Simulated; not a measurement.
Reaction (formal exchange of groups at a C–Al bond): `[CH3][Al]([CH3])[OH]` + `C1CC1` → `CC1CC1` + `[CH3][AlH][OH]`

Isolated molecules relaxed with PBE0-D4/def2-TZVP; ΔE leaves out vibrations. CCSD(T)/CBS adds triple-zeta CCSD(T) − MP2 to the extrapolated MP2 energy (def2 sets, frozen cores). Functionals use def2-TZVPP. B3LYP here is the variant with VWN-RPA as its local correlation; programs differ in this. HSE06 is defined as in plane-wave codes. Each species was taken in one conformer, which may not be the lowest.

```tsv
level	ΔE (kJ/mol)	difference from CCSD(T)/CBS
LDA (SPW92)	33.2	-3.4
PBE-D4	38.2	1.6
revPBE-D4	34.5	-2.1
BLYP-D4	37.9	1.3
B97M-V	28.9	-7.7
PBE0-D4	37.0	0.4
r2SCAN0-D4	39.0	2.4
HSE06-D4	37.3	0.7
BHLYP-D4	36.0	-0.6
CAM-B3LYP-D4	36.0	-0.6
ωB97X-V	34.1	-2.5
ωB97M-V	38.0	1.4
B2PLYP	38.2	1.6
PBE-QIDH	36.0	-0.6
PBE	39.6	3.0
revPBE	41.5	4.9
BLYP	41.4	4.8
r2SCAN	40.7	4.1
PBE0	38.1	1.5
B3LYP	39.6	3.0
r2SCANh	40.2	3.6
r2SCAN0	39.3	2.7
HSE06	38.2	1.6
BHLYP	36.5	-0.1
CAM-B3LYP	36.9	0.3
LC-ωPBE	37.9	1.3
RPA@PBE/def2-TZVPP	31.2	-5.4
MP2/def2-SVP	23.2	-13.4
CCSD(T)/def2-SVP	21.8	-14.8
HF/def2-TZVPP	31.0	-5.6
MP2/def2-TZVPP	35.9	-0.7
SCS-MP2/def2-TZVPP	33.3	-3.3
CCSD/def2-TZVPP	35.0	-1.6
CCSD(T)/def2-TZVPP	35.4	-1.2
HF/def2-QZVPP	30.9	-5.7
MP2/def2-QZVPP	36.5	-0.1
SCS-MP2/def2-QZVPP	34.2	-2.4
HF/CBS(def2)	30.9	-5.7
MP2/CBS(def2)	37.1	0.5
CCSD/CBS(def2)	36.2	-0.4
CCSD(T)/CBS	36.6	0
```

Largest T1 diagnostic among the species: 0.011.

In def2-TZVPP, CCSD(T) changes the Hartree–Fock value by +4.4 kJ/mol (the triples alone add +0.4 kJ/mol) and MP2 changes it by +4.9 kJ/mol. Leaving LDA and LC-ωPBE aside and taking each functional with its dispersion term where it has one, the values, not all of them listed here, spread over 11.6 kJ/mol, from B97M-V to r2SCAN-D4. LDA lies −6.4 kJ/mol from PBE without D4. From BLYP to BHLYP (50 % exact exchange), in def2-TZVPP and without D4, ΔE moves by −4.8 kJ/mol.

CCSD(T)/CBS has its own doubt, a few kJ/mol and more with outer-core shells, so smaller differences from it don't rank the levels.

Wall-clock times of runs on species here (8 to 12 atoms): revPBE-D4/def2-TZVPP single point (4 runs), 1.8 to 4.5 s each; PBE-D4/def2-TZVPP single point (4 runs), 2.2 to 5.5 s each; CAM-B3LYP-D4/def2-TZVPP single point (4 runs), 2.5 to 7.5 s each; r2SCAN-D4/def2-TZVPP single point (4 runs), 4.1 to 11 s each; wB97M-V/def2-TZVPP single point (4 runs), 9 to 25 s each; PBE0-D4/def2-TZVP vibrational analysis (4 runs), 75 s to 4.7 min each. They ran on 2 threads of Arm Neoverse V1 (where recorded). Some hosts were shared with other jobs. The program was a development build.
